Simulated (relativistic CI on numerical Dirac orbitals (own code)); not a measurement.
# Sensitivity of the levels of Rn²⁹⁺ to α and to the nuclear radius

Method of calculation: Dirac-Coulomb-Breit CI, KLI orbitals optimised for each configuration, derivatives by finite differences, unscaled Slater integrals, QED left out (own radial code, finite nucleus).

CI space (outside the closed core [Ar] 3d10): 4s2 4p6 4d10 4f11, 4s2 4p6 4d10 4f10 5s, 4s2 4p6 4d9 4f12, 4s2 4p6 4d10 4f9 5s2, 4s2 4p6 4d8 4f13, 4s2 4p5 4d10 4f12, 4s 4p6 4d10 4f12, 4s2 4p4 4d10 4f13. Levels of other configurations are missing.

With x = (α/α₀)² − 1 an excitation energy changes as ω = ω₀ + qx; K = 2q/ω₀ is the relative enhancement. Terms are leading LS components, so labels can repeat. The field-shift factor is F = δν/δ⟨r²⟩ for the transition from the lowest level.

Lowest level 4s2 4p6 4d10 4f11 4I°_15/2.

```tsv
Level	ω₀ (cm⁻¹)	q (cm⁻¹)	K	F (GHz/fm²)
4s2 4p6 4d10 4f11 2G°_9/2	31567.2	-3426	-0.217	0.313
4s2 4p6 4d10 4f11 2H°_11/2	39558.0	4315	0.218	0.959
4s2 4p6 4d10 4f11 2P°_3/2	48876.4	-1869	-0.0765	0.733
4s2 4p6 4d10 4f11 4I°_13/2	53119.4	53690	2.02	4.37
4s2 4p6 4d10 4f11 2D°_5/2	78980.2	11980	0.303	2.14
4s2 4p6 4d10 4f11 2H°_9/2	79843.9	55750	1.4	4.97
4s2 4p6 4d10 4f11 4G°_11/2	88261.1	56020	1.27	5.15
4s2 4p6 4d10 4f11 4F°_7/2	89700.8	44510	0.992	4.44
4s2 4p6 4d10 4f11 4S°_3/2	95278.7	53800	1.13	5.1
4s2 4p6 4d10 4f11 2G°_7/2	97406.6	23780	0.488	3.28
4s2 4p6 4d10 4f11 2K°_15/2	102384.2	47130	0.921	4.84
4s2 4p6 4d10 4f11 4G°_9/2	108308.2	56240	1.04	5.5
4s2 4p6 4d10 4f11 2D°_5/2	119964.1	42000	0.7	4.8
4s2 4p6 4d10 4f11 2P°_1/2	122016.3	53950	0.884	5.58
4s2 4p6 4d10 4f11 2H°_11/2	125148.9	94930	1.52	8.29
4s2 4p6 4d10 4f11 2K°_13/2	128102.3	55400	0.865	5.82
4s2 4p6 4d10 4f11 4F°_3/2	134429.4	64550	0.96	6.5
4s2 4p6 4d10 4f11 4G°_5/2	137828.9	61250	0.889	6.37
4s2 4p6 4d10 4f11 4I°_9/2	138092.1	106300	1.54	9.25
4s2 4p6 4d10 4f11 4D°_7/2	139542.8	54100	0.775	5.92
4s2 4p6 4d10 4f11 2I°_11/2	139914.1	50630	0.724	5.71
4s2 4p6 4d10 4f11 2L°_17/2	144377.5	48070	0.666	5.65
4s2 4p6 4d10 4f11 4G°_7/2	161927.4	103400	1.28	9.48
```

At this charge energies of transitions that change n are usually good to better than 1 %, and those within a shell (Δn = 0) to a few per cent. Terms inside the open d or f shell come out 10 to 20 % too wide with unscaled integrals.
